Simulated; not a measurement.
Two structures of C2H7BFN, singlet, reached by relaxing down either side of one saddle point (PBE0-D4/def2-TZVP). Energies are electronic, without zero-point energy. Basis: def2-TZVPP and def2-QZVPP; cores frozen in the correlated methods. Extrapolation: Hartree–Fock as exp(−7.88 √X), correlation as X^−2.97. First:

B1  (-0.293, -1.255, -0.880)
F2  (0.362, -1.425, -2.037)
N3  (-0.035, -0.138, -0.093)
C4  (-0.712, 0.092, 1.159)
C5  (0.922, 0.881, -0.452)
H6  (1.388, 0.637, -1.405)
H7  (-1.096, -2.078, -0.547)
H8  (-1.413, -0.718, 1.357)
H9  (-1.268, 1.036, 1.138)
H10  (0.003, 0.144, 1.989)
H11  (0.436, 1.859, -0.539)
H12  (1.706, 0.965, 0.310)
(Å)

Second:

B1  (-0.349, -0.811, -0.676)
F2  (1.707, -0.476, -2.981)
N3  (-0.444, -0.106, 0.451)
C4  (-0.960, 0.298, 1.714)
C5  (0.667, 0.371, -0.370)
H6  (1.242, -0.354, -2.178)
H7  (-0.791, -1.691, -1.329)
H8  (-1.815, -0.325, 1.977)
H9  (-1.278, 1.344, 1.683)
H10  (-0.196, 0.198, 2.491)
H11  (0.549, 1.365, -0.806)
H12  (1.668, 0.188, 0.024)
(Å)

(1) Which bonds change from the first to the second?

(2) Give the saddle point's structure and its height above each. (Judge from chemistry; the value comes from the calculation.)

No T1 diagnostic of these runs exceeds 0.013.

## Answers

(1) C₂H₇BFN ([CH3][N]([CH3])[BH][F]) → C₂H₆BN ([CH3][N]1[BH][CH2]1) + HF; bonds formed: B1–C5, F2–H6; bonds broken: B1–F2, C5–H6.

(2) The calculation gives: 415.9 kJ/mol above the first and 103.8 kJ/mol above the second (CCSD(T) at an estimated basis limit (MP2 extrapolated from triple and quadruple zeta, plus CCSD(T) − MP2 in triple zeta)).
B1  (-0.209, -0.627, -0.926)
F2  (1.118, -1.422, -1.757)
N3  (0.086, -0.296, 0.385)
C4  (-0.715, 0.026, 1.531)
C5  (0.665, 0.699, -0.527)
H6  (1.142, -0.335, -1.588)
H7  (-1.158, -0.850, -1.598)
H8  (-1.222, -0.877, 1.876)
H9  (-1.477, 0.786, 1.312)
H10  (-0.089, 0.396, 2.347)
H11  (0.122, 1.636, -0.672)
H12  (1.737, 0.863, -0.384)
(Å)

Labels in which every atom is bracketed show which atoms are joined, not bond orders.

For scale, one of the runs: CCSD(T)/def2-TZVPP, 253 basis functions, launched by `dft run in.yaml --threads 4 --pin off --events-out ev --progress --plain --max-ram 9574MiB`. Time: 2.5 min of wall clock on 4 CPU threads of an Arm Neoverse V2; the host was shared. Peak host memory: 6 GiB.
